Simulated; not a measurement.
Reactions of CH₇PSi (`C[SiH2]P`).

Calculated with an electronic-structure code (gas phase, PBE0-D4/def2-TZVP geometries, no zero-point term in ΔE). CBS: MP2 limit from def2 TZ/QZ plus the TZ coupled-cluster correction, frozen cores. This one scheme is used for every species. Functionals use def2-TZVPP. Elements past krypton have def2 core potentials. For As, Ga, Ge, Se, Sn outer-core shells are correlated without core-valence functions, which leaves a few kJ/mol of doubt a bond. Scalar relativity is left out up to krypton. One conformer a species, not always the lowest.

```tsv
reaction	CCSD(T)/CBS(def2) (eV)
`C[SiH2]P` + `BN(C)[SiH2]Cl` → `BN(C)[SiH2]C` + `P[SiH2]Cl`	?
`C[SiH2]P` + `N=C(O)[SiH2][SeH]` → `C[SiH](O)P` + `N=C[SiH2][SeH]`	-1.18
`C[SiH2]P` + `[F][Ge][SH]` → `C[S][Ge][F]` + `[SiH3]P`	0.56
`C[SiH2]P` + `[NH2][GaH2]` → `C[SiH2]N` + `[PH2][GaH2]`	-0.18
`C[SiH2]P` + `C=N[SiH2]Cl` → `P[SiH2]Cl` + `C=N[SiH2]C`	?
`C[SiH2]P` + `C[NH][SnH2][F]` → `C[SiH2][SnH2][F]` + `CNP`	0.26
`C[SiH2]P` + `N=[CH][GeH2][SH]` → `[PH2][GeH2][SH]` + `C[SiH2]C=N`	?
`C[SiH2]P` + H₂ → PH₃ + `C[SiH3]`	0.02
`C[SiH2]P` + `[SiH3]C[AsH2]` → `C[SiH2]C[AsH2]` + `[SiH3]P`	0.02
`C[SiH2]P` + `NB(O)F` → `C[SiH2]OB(N)F` + PH₃	-0.88
```

Fill in the missing values. (An estimate is asked.)

The calculation gave: `C[SiH2]P` + `BN(C)[SiH2]Cl` → `BN(C)[SiH2]C` + `P[SiH2]Cl`: +0.10 eV; `C[SiH2]P` + `C=N[SiH2]Cl` → `P[SiH2]Cl` + `C=N[SiH2]C`: +0.13 eV; `C[SiH2]P` + `N=[CH][GeH2][SH]` → `[PH2][GeH2][SH]` + `C[SiH2]C=N`: -0.13 eV.

Largest T1 diagnostic: 0.015, for `[F][Ge][SH]`.

Wall times of runs on species here (2 to 15 atoms): PBE0-D4/def2-TZVPP single point (28 runs), 0.05 to 5.5 s each on 2 to 4 threads, plus one NVIDIA H100 GPU for one of the runs; PBE0-D4/def2-TZVP vibrational analysis (21 runs), 0.15 s to 3.5 min each on 2 to 4 threads. They ran on various AMD EPYC, Arm Neoverse and Intel Xeon processors (where recorded). Some hosts and some GPUs were shared, and the program was a development build.
